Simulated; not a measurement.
The structure below was handed to an optimiser as a first guess. BClH (intended: SMILES [BH]Cl), all coordinates scaled by 0.88.

```xyz
3

B     -0.1839     0.3785     0.0235
Cl     1.1865    -0.1339    -0.0012
H     -1.0026    -0.2446    -0.0223
```
Charge 0, spin multiplicity 2.

Level of theory: PBE-D3(BJ)/def2-TZVP, unrestricted as run.

After 8 energy evaluations the energy has fallen by 39.2 kcal/mol and the intended bonds are there. The end point (Cs): minimum.

Final geometry:
```xyz
3

B     -0.2169     0.4345     0.0269
Cl     1.3968    -0.1531    -0.0011
H     -1.1798    -0.2814    -0.0258
```

At the end point <S²> = 0.75. Bonds are judged by distance (1.2 times the sum of covalent radii, 1.32 for bridging hydrogen, 1.5 where pieces are held stiffly; atoms across a flat four-ring of two O, N, S or halogen bridges, and doubly bridged s-block atoms, are not joined).
